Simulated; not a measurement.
A set of 12 reactions (ligand exchange), with CCSD(T)/CBS values in kJ/mol:

```tsv
reaction	ΔE
`C[O][AlH][S][SiH3]` + `CC(C)S` → `CC(C)S[SiH3]` + `C[O][AlH][SH]`	5.3
`[SiH3]/N=[C]1/[CH2][GeH2]1` + `NC(N)S` → `NC(S)N[SiH3]` + `N=[C]1[CH2][GeH2]1`	2.8
`O[Si]1([SiH3])[SiH2][SiH2]1` + `CC=N` → `C/C=N\[SiH3]` + `O[SiH]1[SiH2][SiH2]1`	-10.8
`O[SiH]([SiH3])[GeH3]` + `[OH][Sn]([F])([F])[F]` → `[F][Sn]([F])([F])[O][SiH3]` + `O[SiH2][GeH3]`	-98.0
`OC(O)(O)O[SiH3]` + `[OH][Ga]([OH])[Br]` → `[OH][Ga]([Br])[O][SiH3]` + `OC(O)(O)O`	-18.2
`C#[C][Sn]([F])([F])[F]` + H–F → `[F][Sn]([F])([F])[F]` + `C#C`	-11.9
`O[SiH](O)C[SiH](O)F` + CH₃OH → `CO[SiH](O)F` + `C[SiH](O)O`	-84.2
`B[CH2][AlH][GeH3]` + `[OH][GeH2][F]` → `[F][GeH2][O][GeH3]` + `B[CH2][AlH2]`	-0.3
`[CH3][Ga]([F])[SiH3]` + `C[SiH](O)S` → `C[SiH](S)O[SiH3]` + `[CH3][GaH][F]`	-82.2
`C[CH2][AlH][CH3]` + `[SH][GeH3]` → `[CH3][AlH][S][GeH3]` + `CC`	-149.1
`[F][Ge][O][SiH3]` + `[OH][Cd][F]` → `[F][Cd][O][SiH3]` + `[OH][Ge][F]`	-7.0
`CB([SiH3])[SiH3]` + `[OH][Sc]([Cl])[Cl]` → `[SiH3][O][Sc]([Cl])[Cl]` + `CB[SiH3]`	-121.9
```

Calculated with an electronic-structure code (gas phase, PBE0-D4/def2-TZVP geometries, no zero-point term in ΔE). CCSD(T)/CBS is the MP2 limit (def2-TZVPP, def2-QZVPP) plus CCSD(T) − MP2 in def2-TZVPP, frozen cores. This one scheme is used for every species. Double bonds are as drawn, so ΔE can hold a change between cis and trans. Functionals use def2-TZVPP. B3LYP here is the variant with VWN-RPA as its local correlation; programs differ in this. def2 core potentials past Kr. For Br, Cd, Ga, Ge, Sc, Sn outer-core shells are correlated without core-valence functions, which leaves a few kJ/mol of doubt a bond. Scalar relativity is left out up to krypton. Each species was taken in one conformer, which may not be the lowest.

Give the mean, mean absolute and largest difference (level minus CCSD(T)/CBS, kJ/mol) for: PBE-D4, r2SCAN-D4, ωB97X-V, B2PLYP, PBE, r2SCAN, PBE0, B3LYP, HF/def2-TZVPP, MP2/def2-TZVPP, SCS-MP2/def2-TZVPP, CCSD/def2-TZVPP, SCS-MP2/def2-QZVPP, CCSD/CBS(def2). (Best estimate.)

The calculation gave: 
```csv
level,mean,mean absolute,largest
PBE-D4,10.9,12.8,33.4
r2SCAN-D4,2.0,4.7,-13.7
ωB97X-V,-0.8,3.7,-10.6
B2PLYP,-3.1,4.3,-8.5
PBE,9.9,12.5,31.6
r2SCAN,1.7,4.6,-14.7
PBE0,6.1,7.6,20.3
B3LYP,-1.8,5.1,-15.1
HF/def2-TZVPP,-16.2,16.9,-31.9
MP2/def2-TZVPP,-2.5,4.3,9.5
SCS-MP2/def2-TZVPP,-5.7,6.4,-15.5
CCSD/def2-TZVPP,-2.3,3.6,-5.6
SCS-MP2/def2-QZVPP,-6.1,6.3,-14.3
CCSD/CBS(def2),-2.0,2.4,-4.7
```

The largest T1 diagnostic in the set is 0.017, for `[OH][Cd][F]` (customary mark 0.02).

CCSD(T)/CBS is a level of theory with its own doubt, and the functionals carry their triple-zeta basis error, so these figures describe this set and don't rank the functionals.

Wall times of runs on species here (2 to 15 atoms): PBE0-D4/def2-TZVPP single point (48 runs), 0.15 to 8.5 s each on 2 to 8 threads, plus one NVIDIA H100 GPU for 3 of the runs; wB97X-V/def2-TZVPP single point (48 runs), 0.4 to 16 s each on 2 to 8 threads, plus one NVIDIA H100 GPU for 3 of the runs; MP2/def2-QZVPP single point (43 runs), 3.2 to 42 s each on 2 to 8 threads, plus one NVIDIA H100 GPU for 3 of the runs; CCSD(T)/def2-TZVPP single point (48 runs), 0.25 s to 8 min each on 2 to 8 threads, plus one NVIDIA H100 GPU for 5 of the runs. They ran on various AMD EPYC, Arm Neoverse and Intel Xeon processors (where recorded). Some hosts and some GPUs were shared, and the program was a development build.
